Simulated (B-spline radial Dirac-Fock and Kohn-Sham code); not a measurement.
X-ray form factors of nobelium in several charge states

The computed values come from a radial atomic solver: Dirac-Fock densities.

Configurations: No⁸³⁺ [Ar] 3d1; No⁸⁵⁺ [Ne] 3s2 3p5; No⁸⁶⁺ [Ne] 3s2 3p4; No⁸⁷⁺ [Ne] 3s2 3p3. The first column is f₀ of No⁸³⁺, the others are differences from it.

| s (Å⁻¹) | No⁸³⁺ | Δ No⁸⁵⁺ | Δ No⁸⁶⁺ | Δ No⁸⁷⁺ |
| --- | --- | --- | --- | --- |
| 0 | 19.000 | -2.000 | -3.000 | -4.000 |
| 0.1 | 18.987 | -1.998 | -2.996 | -3.995 |
| 0.2 | 18.949 | -1.990 | -2.985 | -3.979 |
| 0.3 | 18.885 | -1.978 | -2.966 | -3.954 |
| 0.4 | 18.796 | -1.960 | -2.939 | -3.919 |
| 0.5 | 18.683 | -1.939 | -2.906 | -3.873 |
| 0.7 | 18.386 | -1.881 | -2.818 | -3.756 |
| 0.9 | 18.003 | -1.807 | -2.705 | -3.604 |
| 1.1 | 17.540 | -1.719 | -2.570 | -3.422 |
| 1.4 | 16.725 | -1.565 | -2.333 | -3.104 |
